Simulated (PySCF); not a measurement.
Input for PySCF:
```python
from pyscf import gto, scf, dft, solvent

mol = gto.Mole()
mol.atom = '''
    Si    1.257632   -0.040441    0.567171
    S    -0.362135   -0.172895   -0.826067
    C    -1.744298    0.342569    0.242197
    H     2.412749   -0.439643   -0.212168
    H     1.326087    1.336791    1.046303
    H     0.967070   -0.939341    1.680083
    H    -1.840039   -0.347147    1.075064
    H    -2.640788    0.314162   -0.367656
    H    -1.571989    1.352265    0.601869
'''
mol.basis = 'cc-pvdz'
mol.charge = 0
mol.spin = 0
mol.verbose = 4
mol.build()

mf = dft.RKS(mol)
mf.xc = 'pbe0'
mf = mf.PCM()
mf.with_solvent.method = 'IEF-PCM'
mf.with_solvent.eps = 2.3741
mf.with_solvent.lebedev_order = 11
mf.kernel()
```

Problem. What is the computed total energy (PBE0/cc-pVDZ, IEF-PCM(toluene) (PySCF))?

Solution. -729.0938 Eh

Problem. Estimate the nuclear repulsion energy that PBE0/cc-pVDZ, IEF-PCM(toluene) returns for this input.

Solution. 153.2010 Eh

Problem. What HOMO-LUMO gap does PBE0/cc-pVDZ, IEF-PCM(toluene) give?

Solution. 7.23 eV

Problem. Give the number of basis functions at the level PBE0/cc-pVDZ, IEF-PCM(toluene).

Solution. 80

Problem. What is the computed HOMO energy (PBE0/cc-pVDZ, IEF-PCM(toluene))?

Solution. -6.68 eV

Problem. What is the computed Mulliken (on the basis functions themselves) charges in atom order (PBE0/cc-pVDZ, IEF-PCM(toluene))?

Solution. Si1 0.25, S2 -0.23, C3 -0.18, H4 -0.03, H5 -0.04, H6 -0.04, H7 0.09, H8 0.09, H9 0.09
